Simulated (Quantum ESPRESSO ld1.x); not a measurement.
Results of a calculation; reference values are marked as such.
All-electron atom: Cf5+ in [Rn] 5f7 (the NIST ground configuration). Code: ld1.x of Quantum ESPRESSO 7.5. Model: Dirac Kohn-Sham, revPBE, spin-unpolarised, spherical densities, point nucleus; open shells fill j = l - 1/2 first.

Normalised radial functions P(r) = r R(r) (large component), r in bohr:

r,6p1/2
0.001061,0.0182
0.001647,0.0267
0.002537,0.0396
0.003938,0.0603
0.006067,0.0910
0.00942,0.1348
0.01451,0.1823
0.02253,0.2032
0.03498,0.1292
0.05388,-0.0801
0.08366,-0.2768
0.1289,-0.0840
0.2001,0.3632
0.3082,0.0769
0.4786,-0.5640
0.7431,0.1073
1.145,1.0004
1.777,0.7015
2.737,0.1526
4.25,0.0074

6p1/2: eigenvalue -92.139 eV, 4 radial nodes at r = 0.0468, 0.139, 0.322, 0.714 bohr, <r> = 1.37 bohr, 90 % of the charge inside 1.94 bohr.

Time and hardware: the run behind this needed 1.1 s of wall time on one thread (processor not recorded).
